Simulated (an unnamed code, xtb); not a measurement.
Isomers of C3H4N2O3S in order of energy

4 gas-phase structures of C3H4N2O3S, from a drawn sample of its isomers (lower ones may exist). Each was relaxed with GFN2-xTB:

A. `CS(=O)(=O)c1ncon1`, a singlet
B. a singlet given by its coordinates
C. `O=S(=O)(O)c1ncc[nH]1`, a singlet
D. `O=S(=O)(O)c1cn[nH]c1`, a singlet

B (Å):

| atom | x (Å) | y (Å) | z (Å) |
| --- | --- | --- | --- |
| C | 0.7232 | -0.3357 | -0.6188 |
| C | 2.0186 | -0.0977 | -0.9808 |
| C | 1.6702 | 0.4596 | 1.1035 |
| N | 2.6160 | 0.4136 | 0.1330 |
| N | 0.5222 | 0.0146 | 0.6776 |
| O | -0.9442 | -2.3038 | -1.0747 |
| O | -1.7787 | 0.0055 | -1.2304 |
| O | -0.2749 | -0.8655 | -2.9606 |
| S | -0.5950 | -1.0134 | -1.5814 |
| H | 2.5214 | -0.2466 | -1.9118 |
| H | 3.5794 | 0.6983 | 0.2121 |
| H | 1.8558 | 0.8218 | 2.0942 |
| H | -2.1180 | -0.2134 | -0.3603 |

Close contacts (Å): C1–C2 1.37, C1–N5 1.36, C1–S9 1.77, C2–N4 1.36, C3–N4 1.36, C3–N5 1.30, O6–S9 1.43, O7–S9 1.60, O8–S9 1.42, C2–H10 1.07, C3–H12 1.07, N4–H11 1.01, O7–H13 0.96.

**Question.** Estimate their order in r2SCAN-D4/def2-SVP energy at these geometries, lowest first.

**Answer.** Calculated order at r2SCAN-D4/def2-SVP: B (0.0), C (1.7), D (11.5), A (41.8) kcal/mol.

Energies above the lowest of each column, in kcal/mol; the last columns are at PBE-D3(BJ)/def2-SVP geometries and were run for some of them only (a dash: not run or not comparable):

| structure | GFN2-xTB | HF/STO-3G | r2SCAN-D4/def2-SVP | PBE-D3(BJ)/def2-SVP | CCSD(T)/def2-SVP + ΔMP2/def2-TZVPP |
| --- | --- | --- | --- | --- | --- |
| B | 0.0 | 11.0 | 0.0 | 0.0 | 0.0 |
| C | 0.2 | 14.3 | 1.7 | 1.4 | 2.4 |
| D | 10.9 | 17.7 | 11.5 | 10.8 | 11.4 |
| A | 47.6 | 0.0 | 41.8 | – | – |

CCSD(T)/def2-SVP + ΔMP2/def2-TZVPP puts B lowest of those it was run on; HF/STO-3G picks A. Flexible structures stand in one conformer each, not always the lowest. Frequencies (GFN2-xTB) were run for B, C, D alone. ΔMP2 is the change of the MP2 energy from the smaller to the larger basis.

Over these structures GFN2-xTB departs from r2SCAN-D4/def2-SVP by 2.4 kcal/mol on average once a common shift is removed. The r2SCAN-D4/def2-SVP energy: about 2.7 s on a shared host (unnamed code).

Hardware used for the timed runs behind this: 4 threads of Arm Neoverse V1. The machines were shared, and the unnamed code was a development build.
